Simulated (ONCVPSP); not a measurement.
# Varying the ONCV potential for iodine (I)

Base potential:

I (Z = 53), optimised norm-conserving Vanderbilt (ONCV), made with ONCVPSP 4.0.1 (PBEsol, scalar-relativistic). Core [Ar] 3d10, reference 4s2 4p6 4d10 5s2 5p5. Waves: 4s+5s: rc 1.30 bohr, ncon 4, nbas 8, qcut 10.2 1/bohr, 2 projectors; 4p+5p: rc 1.00 bohr, ncon 4, nbas 8, qcut 17.5 1/bohr, 2 projectors; 4d: rc 1.00 bohr, ncon 3, nbas 8, qcut 17.2 1/bohr, local. Local part: the d channel. Core correction: polynomial model core, fcfact 0.2.

Cutoffs, loose and tight: the cutoffs (Ha) at which the residual kinetic energy of the hardest occupied pseudo-wave falls to 1 and 0.1 mHa per electron. They do not see the model core or the augmentation charge, which bear on the density cutoff. Test errors are all-electron minus pseudo excitation energies from the reference, over the configurations 4s2 4p6 4d10 5s2 5p4; 4s2 4p6 4d10 5s2 5p3; 4s2 4p6 4d10 5s2 5p2; 4s2 4p6 4d10 5s2 5p1. A dash means not determined; rows that change the core or the reference have their own tests.

| change | outcome | cutoff, loose | cutoff, tight | bound ghosts | GHOST(+) flags above zero | largest test error (meV) |
| --- | --- | --- | --- | --- | --- | --- |
| base | generated | 86 Ha | 103 Ha | none | s | -18 |
| all radii but the core radius scaled by about 0.78 (s 1.02, p 0.78, d 0.78 bohr) | failed: oncvpsp: lschvkbb ERROR 3 1 100 | – | – | – | – | – |
| all radii but the core radius scaled by about 0.88 (s 1.16, p 0.88, d 0.88 bohr) | generated | 91 Ha | 106 Ha | none | s | -18 |
| all radii but the core radius scaled by about 1.20 (s 1.56, p 1.20, d 1.20 bohr) | failed: oncvpsp: lschvkbb ERROR 3 1 100 | – | – | – | – | – |

**Question.** What comes out with this change to the base: all radii but the core radius scaled by about 1.08 (s 1.40, p 1.08, d 1.08 bohr)?

**Answer.** outcome: generated; cutoff, loose: 93 Ha; cutoff, tight: 109 Ha; bound ghosts: none; GHOST(+) flags above zero: none; largest test error (meV): -18.

**Question.** What comes out with this change to the base: all radii but the core radius scaled by about 1.28 (s 1.66, p 1.28, d 1.28 bohr)?

**Answer.** outcome: failed: ERROR pspot: first pseudo wave function has node, program will stop. Cause: the optimised pseudo-wave of the first projector has a node, so the radial equation cannot be inverted for a potential.

Reading the sweep of the scale of all radii but the core radius (base = 1) (base included, trends over the rows without a ghost): The generation fails at 0.78, 1.2, 1.28.

Time and hardware: 6 timed runs behind this (3 unconverged or failed) lasted 0.35 to 4.2 s of wall time each (median 2.6 s), on one thread (processor not recorded).
